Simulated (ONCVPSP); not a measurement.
Hardness and transferability of assorted potentials

Generated with ld1.x 7.5 (TM, RRKJ, ultrasoft, PAW), atompaw 4.2 or ONCVPSP 4.0.1. The cutoff is in Ry: for ld1.x and atompaw files where the sum of valence levels is converged to 10 mRy in a Bessel basis, for ONCV files where the hardest occupied wave has 1 mHa per electron of residual kinetic energy. The error is the largest all-electron minus pseudo excitation energy over each file’s own four to seven test configurations (ionisations up to +4, promotions, holes and added fractions of an electron), all of which were solved. The labels leave out finer settings (local radius, basis sizes, second energies), which also bear on the numbers. Spin-polarised tests are not counted. The rows are a selection from randomly drawn settings: files with unsolved tests, undetermined cutoffs or missed reference levels are left out.

A true bound ghost makes a file unfit for plane-wave use even where its test errors are small: the radial tests pick states by their node count and pass the ghost by.

```tsv
element	potential	cutoff (Ry)	largest error (meV)	bound ghosts
Be	ONCV, PBE, scalar-relativistic, rc 2.25/1.75 (sp), local smoothed, core correction yes, reference 2s2, qcut 2.4/4.9, projectors 2/1	14	-9.4	none
Mg	ONCV, PBE, non-relativistic, rc 1.30/0.80/1.15 (spd), local smoothed, core correction yes, reference 2s2 2p6 3s2, qcut 10.8/18/9.5, projectors 2/2/2	231	-192	none
Ni	ONCV, PBE, non-relativistic, rc 1.30/0.80/1.60 (spd), local smoothed, core correction no, reference 3s2 3p6 3d8 4s2, qcut 7.9/11/7.7, projectors 2/2/2	190	-634	none
Cu	ONCV, PBE, scalar-relativistic, rc 1.05/1.20/0.80 (spd), local d, core correction yes, reference 3s2 3p6 3d9 4s2, qcut 13.6/9.5/17.5, projectors 2/1/0	269	-11	none
Cf	ONCV, LDA (Perdew-Zunger), scalar-relativistic, rc 2.40/2.90/0.90/0.95 (spdf), local smoothed, core correction yes, reference 5d10 5f10 6s2 6p6 7s1.75 7p0.25, qcut 4.7/3.8/10/12.7, projectors 2/2/2/1	160	-144	s, p
```

(1) Fill in the row for Ti: ONCV, PW91, scalar-relativistic, rc 1.75/1.00/1.70 (spd), local smoothed, core correction no, reference 3s2 3p6 3d2 4s1.75, qcut 5.2/8.4/9.7, projectors 2/1/2.

(2) Fill in the row for Fm: ONCV, LDA (Perdew-Zunger), scalar-relativistic, rc 3.40/2.70/3.45/1.00 (spdf), local smoothed, core correction yes, reference 5f12 6p6 7s2, qcut 2/4.3/2.6/12.2, projectors 2/2/2/2.

## Answers

(1) cutoff 64 Ry, largest error +2.6 meV, bound ghosts: none.

(2) cutoff 199 Ry, largest error -59 meV, bound ghosts: s, p, d.

Time and hardware: 7 timed runs behind this needed 1.6 to 7.7 s of wall time each (median 3.9 s), on one thread (processor not recorded).
